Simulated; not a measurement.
`CC[CH2][AlH][F]` → `[CH3][Al]([CH3])[CH2]F`  (isomerisation)

Gas-phase electronic energies from the program, PBE0-D4/def2-TZVP geometries. CCSD(T)/CBS is the MP2 limit (def2-TZVPP, def2-QZVPP) plus CCSD(T) − MP2 in def2-TZVPP, frozen cores. Functionals use def2-TZVPP. Each species was taken in one conformer, which may not be the lowest.

`CC[CH2][AlH][F]`:

Z-matrix (Å, degrees):
```
C
C 1 1.520
H 1 1.093 2 111.7
H 1 1.094 2 110.9 3 120.4
H 1 1.094 2 110.9 3 -120.4
C 2 1.529 1 113.2 3 -180.0
H 2 1.096 1 109.1 3 -57.2
H 2 1.096 1 109.1 3 57.3
Al 6 1.947 2 115.3 1 -180.0
H 6 1.099 2 110.1 1 -57.3
H 6 1.099 2 110.1 1 57.3
F 9 1.655 6 118.5 2 179.8
H 9 1.582 6 125.6 2 -0.2
```

`[CH3][Al]([CH3])[CH2]F`:

Cartesian coordinates in Å:
```
C 0.053 0.927 -1.734
Al 0.039 0.012 -0.012
C 1.628 -0.118 1.120
C -1.639 -0.822 0.652
F -2.704 -0.644 -0.243
H 0.774 0.468 -2.419
H -0.927 0.909 -2.215
H 0.357 1.973 -1.624
H 1.481 -0.742 2.006
H 2.479 -0.525 0.563
H 1.938 0.874 1.467
H -1.952 -0.409 1.621
H -1.527 -1.903 0.818
```

| level | ΔE (kJ/mol) |
| --- | --- |
| r2SCAN-D4 | 198.6 |
| ωB97X-V | 202.9 |
| PBE0 | 197.4 |
| HF/CBS(def2) | 216.8 |

Task: What does CCSD(T)/CBS give? (Best estimate.)

Result: The calculation gave: +212.3 kJ/mol. The listed levels differ from it by -13.7, -9.4, -14.9, 4.5 kJ/mol.

Largest T1 diagnostic among the species: 0.010.

From PBE to PBE0 (25 % exact exchange), in def2-TZVPP and without D4, ΔE moves by +8.3 kJ/mol.

CCSD(T)/CBS has its own doubt, a few kJ/mol and more with outer-core shells, so smaller differences from it don't rank the levels.

Wall times of runs on species here (13 atoms): PBE0-D4/def2-TZVPP single point (2 runs), 2.6 to 3.2 s each; wB97X-V/def2-TZVPP single point (2 runs), 7 to 9 s each; PBE0-D4/def2-TZVP relaxation (2 runs), 21 s to 2.1 min each; CCSD(T)/def2-TZVPP single point (2 runs), 3 to 3.6 min each. They ran on 4 threads of Arm Neoverse V1 or Arm Neoverse V2. The hosts were shared with other jobs. The program was a development build.
